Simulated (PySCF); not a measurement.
**Unknown compound**

The spectra below were simulated for a compound C7H13FSi2.

1H NMR (600 MHz, computed): δ 7.29 (m, 1H), 7.21 (m, 1H), 5.26 (m, 1H), 5.22 (m, 1H), 5.17 (m, 1H), 4.60 (m, 1H), 4.52 (m, 1H), 4.45 (m, 1H), 4.26 (m, 1H), 3.03 (m, 1H), 2.03 (s, 3H).

13C{1H} NMR (computed): δ 156.5 (CH), 153.1 (CH), 151.5 (C), 119.0 (CH2), 86.4 (CH), 43.5 (CH), 21.5 (CH3).

Computational details: σ from GIAO-PBE0/pcSseg-1, GFN2-xTB structure, in PySCF 2.14.0 with density-fitted response routines (no solvent model, relativity neglected, a single conformation, equivalent nuclei averaged).

Shifts are taken against calculated references (same method and geometry level): TMS for 1H, 13C.

**Question.** Which candidate is it?
A. C=C(C)[C@@H]1[SiH2]C=C[SiH2][C@H]1F
B. F[SiH2]C#C[C@H]([SiH3])C1CCC1
C. CC1=C(F)[SiH2][Si@@H]1C1CCC1

**Answer.** A. 

- Rings plus π bonds: 3 (1 ring in the answer).
- 7 carbon signals for 7 carbons: no two carbons are equivalent.
- Carbon types of the structure: 1 × C, 4 × CH, 1 × CH2, 1 × CH3, leaving 4 H on heteroatoms.
- δC 156.5, 153.1: alkene CH; as expected for a trigonal carbon in a double bond.
- δC 151.5: fully substituted alkene carbon; the olefinic region.
- δC 119.0: terminal =CH2 carbon; the olefinic region.
- δC 86.4: sp3 CH bonded to F and Si; the inductive effect lowers its shielding.
- δH 5.22, 5.17: hydrogen on a terminal =CH2 carbon; olefinic region.

The others: F[SiH2]C#C[C@H]([SiH3])C1CCC1 has carbons computed at 120.0, 83.8, 36.9, 30.7, 28.7, 26.6, 15.9, with a different DEPT pattern; CC1=C(F)[SiH2][Si@@H]1C1CCC1 has carbons computed at 176.5, 153.2, 27.1, 23.9, 23.0, 21.2, 16.6, with a different DEPT pattern.

Splittings by 19F in the carbon and heteronuclear signals aren't shown, as no couplings were computed. Shifts are as computed. Against solution values, carbons near 30 ppm lie about +3 ppm off and those near 130 ppm about +5 ppm. Of 1309 compounds with measured shifts, 239 miss one by over three times the rms of a fit or turn the order of signals round; such compounds aren't used in these exercises. Multiplicities follow the n + 1 count of equivalent neighbours, as no J values were calculated; m marks all less simple cases, F and P coupling included.

Timing: 3 timed runs behind this (PBE0/pcSseg-1 NMR shielding; inputs of 23 atoms) needed 66 s to 2.3 min of wall time each, on one thread of Arm Neoverse N1 or Arm Neoverse V2. The hosts were shared with other jobs.
